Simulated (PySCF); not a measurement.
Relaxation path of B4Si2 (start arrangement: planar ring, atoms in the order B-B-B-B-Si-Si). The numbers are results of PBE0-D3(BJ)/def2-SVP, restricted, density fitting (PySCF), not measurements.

```xyz
6

B      1.8562     0.0000     0.0000
B      0.9281     1.6075     0.0000
B     -0.9281     1.6075     0.0000
B     -1.8562     0.0000     0.0000
Si    -0.9281    -1.6075     0.0000
Si     0.9281    -1.6075     0.0000
```
Charge 0, spin multiplicity 1.

Energy above the end point at the optimiser's evaluations (trial steps that it rejected included):

```
evaluation  kcal/mol
----------  --------
1             159.31
3              48.65
6              28.21
8              26.21
10             25.82
12             25.13
15              7.83
17              1.38
19              0.08
21              0.01
24              0.00
26              0.00
```

Distances along the way (Å):

| evaluation | B2–Si6 | B3–Si5 |
|---|---|---|
| 1 | 3.21 | 3.21 |
| 6 | 2.96 | 2.96 |
| 11 | 2.74 | 2.74 |
| 16 | 2.00 | 2.05 |
| 21 | 2.03 | 2.02 |
| 26 | 2.02 | 2.02 |

Outcome: the atoms rearrange to a network that is planar, 8 bonds (2 B with 2 neighbours, 2 B with 3 neighbours, 2 Si with 3 neighbours), SMILES B1=[Si]2B1B1B=[Si]12; minimum (C2v). The multiplicity was held at 1; other spin states were not compared, and one may lie lower. Another start of this set ends 65.8 kcal/mol lower at this level (planar, 9 bonds (2 B with 3 neighbours, 2 B with 4 neighbours, 2 Si with 2 neighbours); C2h).
